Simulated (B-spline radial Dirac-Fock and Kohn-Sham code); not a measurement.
How the binding energies of Md⁴⁹⁺ add up

System: mendelevium as Md⁴⁹⁺, [Kr] 4d10 4f6; nuclear rms radius 5.8921 fm (A = 258).

Level of theory: ΔSCF Dirac-Fock with Breit, self-energy and vacuum polarisation, finite nucleus, configuration average; a radial B-spline solver. The model has no electron correlation. Energies are counted from the vacuum level.

All terms are in eV, carry their sign (relaxation lowers the binding energy) and add up to the binding energy; ⟨r⟩ is the mean radius of the orbital in the initial state.

```
subshell  −ε (Koopmans)  relaxation    Breit      QED  binding energy  ⟨r⟩ (bohr)
      1s       148919.9      -85.40  -669.09  -359.08        147806.4       0.012
      2s        30857.9      -40.28   -88.79   -63.43         30665.4       0.049
   2p1/2        29910.8      -46.74  -146.63    -8.29         29709.1       0.039
   2p3/2        23743.5      -38.70   -72.51    -9.05         23623.3       0.050
      3s         9717.1      -14.81   -19.39   -15.02          9667.9       0.127
   3p1/2         9286.1      -16.35   -31.68    -2.48          9235.6       0.118
   3p3/2         7801.4      -13.04   -15.13    -2.64          7770.6       0.138
   3d3/2         7144.3      -16.17   -13.91     0.87          7115.1       0.119
   3d5/2         6862.7      -15.07    -9.56     0.20          6838.2       0.124
      4s         4080.5       -2.90    -5.85    -4.54          4067.2       0.265
   4p1/2         3879.5       -3.14    -9.27    -0.71          3866.4       0.261
   4p3/2         3428.6       -2.29    -4.24    -0.81          3421.3       0.293
   4d3/2         3115.9       -2.65    -3.69     0.23          3109.8       0.282
   4d5/2         3032.1       -2.37    -2.44     0.04          3027.3       0.291
      4f         2647.4       -3.00    -0.86     0.20          2643.8       0.269
```

For the deepest level, K (1s), the Breit terms make up -0.453 % of the binding energy, QED -0.243 % and orbital relaxation -0.058 %.

Spin-orbit splittings: 2p 6085.8 eV, 3p 1465.0 eV, 3d 276.9 eV, 4p 445.1 eV, 4d 82.49 eV.

Going to the tabulated ground configuration of the next ion removes an electron from N6,7 (4f), computed at 2643.8 eV. NIST lists 2580 ± 120 eV as the ionisation energy of this species (theoretical), -63.76 eV from the computed value, within the stated uncertainty.
